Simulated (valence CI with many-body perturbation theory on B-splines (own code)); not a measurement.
# Ladder of approximations for Rf+

Computed by relativistic CI+MBPT: three valence electrons over a frozen Dirac-Fock core [Rn] 5f14, radial functions for each j: 9 s, 9 p, 10 d, 8 f, 5 g, 3 h, 1 i, with the one-electron correlation potential Σ1 (screened to all orders), the two-electron term Σ2, the three-electron term Σ3, Breit, model QED; selected single and double excitations, second order for the rest, scaled by the run's own slope (own B-spline code, finite nucleus).

With an open or low-lying d shell, typical errors are a few hundred cm⁻¹, and configurations can be misplaced against each other by 1,000 to 3,000.

Each rung adds one term. CI alone is the Dirac-Coulomb CI over the frozen core; QED comes last and gives the full result, which names the levels. Energies are above 6d 7s2 2D_3/2 on the same rung, in cm⁻¹.

Names give the largest LS component (configuration and term), which can be under half, so a name can repeat, a term be missing and a line seem to break the LS rules; names also repeat where a configuration has a term twice. Letters in brackets count levels of one name in rising energy.

```csv
Level,CI alone,+ Σ1,+ Σ2,+ Σ3,+ Breit,Full
6d 7s2 2D_5/2,5017,6723,6679,6681,6600,6619
6d2 7s 4F_3/2,18356,16620,14142,14172,14023,13747
6d2 7s 4F_5/2,19672,18407,16159,16181,16013,15748
7s2 7p 2P°_1/2,10966,14504,18880,18943,19166,19284
6d2 7s 4F_7/2,22074,21984,19755,19778,19558,19307
6d2 7s 4P_1/2,24295,23912,22735,22799,22647,22386
6d2 7s 4F_9/2,24556,25349,23379,23396,23141,22903
6d2 7s 4P_5/2,26426,26330,25058,25086,24896,24639
6d2 7s 4P_3/2,26979,27284,25624,25681,25478,25230
6d2 7s 2F_5/2,28959,29207,27971,27996,27776,27496
6d2 7s 2D_3/2,29521,29876,28330,28360,28141,27854
6d 7s 7p 4F°_3/2,23470,25425,28924,28903,28976,28797
6d2 7s 2G_7/2,31231,31656,30442,30451,30225,29952
6d2 7s 2P_1/2,32912,32843,30753,30746,30507,30188
6d 7s 7p 4F°_5/2,26675,28948,32036,32067,32116,31926
6d2 7s 2G_9/2,32802,33924,32522,32520,32262,32008
6d2 7s 2D_5/2,32918,34913,33805,33828,33547,33314
7s2 7p 2P°_3/2 [a],25358,30182,33393,33446,33508,33482
6d2 7s 2F_7/2,34776,36605,35408,35418,35121,34849
6d2 7s 2P_3/2,36137,37590,35804,35810,35505,35216
6d 7s 7p 4D°_1/2,32984,35702,36970,36939,36971,36809
6d 7s 7p 4P°_5/2 [a],33098,36871,39433,39315,39294,39135
6d3 4F_3/2,46170,43779,40101,40072,39767,39223
7s2 7p 2P°_3/2 [b],34143,37986,39697,39702,39726,39703
6d 7s 7p 4F°_7/2,33851,37990,40810,40817,40779,40626
6d3 4F_5/2,48719,47302,43315,43297,42939,42401
6d 7s 7p 2F°_5/2 [a],37810,41273,43443,43470,43409,43154
6d 7s 7p 2D°_3/2 [a],36789,40792,43503,43573,43517,43319
6d2 7s 2S_1/2,40919,43853,44366,44363,44156,43940
6d3 4F_7/2,50811,50020,46237,46214,45828,45302
6d 7s 7p 4D°_5/2,41853,45532,47075,47125,47032,46808
```

How does the ionisation energy move along the ladder, and which term matters most?

CI alone 13.364, + Σ1 14.443, + Σ2 14.502, + Σ3 14.496, + Breit 14.502, + QED 14.527 eV. The largest step is Σ1, 1.078 eV. NIST lists 14.35 ± 0.04 eV (theoretical), further off than its uncertainty and the later steps.

Cost: the calculation behind this needed 3.7 min on one thread of Intel Xeon at 2.3 GHz. The host was shared with other jobs, which can slow a run.
